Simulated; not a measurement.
A set of 12 reactions (ligand exchange), with CCSD(T)/CBS values in kJ/mol:

```
                                                                            reaction      ΔE
                                  `O[SiH2]O[SiH2]O` + HCl → `O[SiH2]O[SiH2]Cl` + H₂O    -2.0
                                        `C[Si]1(N)CO1` + HCl → `C[Si]1(Cl)CO1` + NH₃   -37.1
                         `C[Se][BH][GeH3]` + `O=C[SeH]` → `O=C[Se][GeH3]` + `B[Se]C`   -63.5
                           `N[Si](O)([SiH3])Cl` + CH₃OH → `CO[Si](N)(O)[SiH3]` + HCl    -6.2
      `C[O][In]([SH])[O][SiH3]` + `[SiH3]P` → `[SiH3]P[SiH3]` + `C[O][In]([OH])[SH]`    76.4
                                         `CNB[SiH2]C` + `OCF` → `C[SiH2]OCF` + `BNC`  -109.5
                             `[GeH3][CH2]Br` + `NB(O)Cl` → `NB(Cl)[O][GeH3]` + `CBr`   -33.4
                                 `C=C[SiH2][SiH2]C` + H₂S → `C[SiH2][SiH2]S` + `C=C`   -59.0
                      `N[CH]([SiH3])[SnH3]` + `BNC` → `BN(C)[SiH3]` + `N[CH2][SnH3]`   -40.2
`N[CH]([SiH3])[SnH3]` + `N[SiH](O)[SiH3]` → `N[SiH]([SiH3])O[SiH3]` + `N[CH2][SnH3]`  -108.9
                                     `N[SiH2]CS` + `C[SeH]` → `C[Se][SiH2]N` + CH₃SH   -69.4
                                       `C[B](C)[InH2]` + NH₃ → `[NH2][InH2]` + `CBC`   -36.5
```

Isolated molecules relaxed with PBE0-D4/def2-TZVP; ΔE leaves out vibrations. CCSD(T)/CBS is the MP2 limit (def2-TZVPP, def2-QZVPP) plus CCSD(T) − MP2 in def2-TZVPP, frozen cores. This one scheme is used for every species. Functionals use def2-TZVPP. B3LYP here is the variant with VWN-RPA as its local correlation; programs differ in this. Elements past krypton have def2 core potentials. For Br, Ge, In, Se, Sn outer-core shells are correlated without core-valence functions, which leaves a few kJ/mol of doubt a bond. Scalar relativity is left out up to krypton. Each species was taken in one conformer, which may not be the lowest.

(1) Give the mean, mean absolute and largest difference (level minus CCSD(T)/CBS, kJ/mol) for: PBE0-D4, B3LYP-D4, ωB97X-V, PBE, B3LYP, HF/def2-TZVPP, MP2/def2-TZVPP, SCS-MP2/def2-TZVPP, CCSD/def2-TZVPP, CCSD(T)/def2-TZVPP, MP2/def2-QZVPP, SCS-MP2/def2-QZVPP, HF/CBS(def2), CCSD/CBS(def2). (Best estimate.)

The largest T1 diagnostic in the set is 0.016, for `C[O][In]([OH])[SH]` (customary mark 0.02).

CCSD(T)/CBS is a level of theory with its own doubt, and the functionals carry their triple-zeta basis error, so these figures describe this set and don't rank the functionals.

Answers

(1) The calculation gave: 
```tsv
level	mean	mean absolute	largest
PBE0-D4	1.8	5.7	-15.3
B3LYP-D4	-0.9	2.1	-7.5
ωB97X-V	-0.4	1.8	-5.3
PBE	2.9	8.2	-22.9
B3LYP	-1.3	3.3	-7.5
HF/def2-TZVPP	-6.9	13.9	-30.4
MP2/def2-TZVPP	-1.1	2.0	-5.9
SCS-MP2/def2-TZVPP	-1.8	4.9	-8.9
CCSD/def2-TZVPP	0.5	4.1	7.5
CCSD(T)/def2-TZVPP	1.0	2.9	6.4
MP2/def2-QZVPP	-1.8	2.3	-7.0
SCS-MP2/def2-QZVPP	-2.5	4.2	-9.8
HF/CBS(def2)	-7.4	14.8	-32.6
CCSD/CBS(def2)	-0.5	1.7	-4.5
```

Wall-clock times of runs on species here (2 to 15 atoms): PBE0-D4/def2-TZVPP single point (42 runs), 0.2 to 12 s each on 2 to 4 threads, plus one NVIDIA H100 GPU for 3 of the runs; B3LYP-D4/def2-TZVPP single point (42 runs), 0.25 to 14 s each on 2 to 4 threads, plus one NVIDIA H100 GPU for 3 of the runs; CCSD(T)/def2-QZVPP single point (9 runs), 0.95 to 87 s each on 2 to 4 threads, plus one NVIDIA H100 GPU for 3 of the runs; MP2/def2-QZVPP single point (33 runs), 4 to 43 s each on 2 to 4 threads, plus one NVIDIA H100 GPU for 4 of the runs; CCSD(T)/def2-TZVPP single point (42 runs), 0.25 s to 11 min each on 2 to 4 threads, plus one NVIDIA H100 GPU for 5 of the runs; PBE0-D4/def2-TZVP vibrational analysis (36 runs), 0.8 s to 3.8 min each on 2 to 4 threads, plus one NVIDIA H100 GPU for one of the runs. They ran on various AMD EPYC, Arm Neoverse and Intel Xeon processors (where recorded). Some hosts and some GPUs were shared, so the times are rough. The program was a development build.
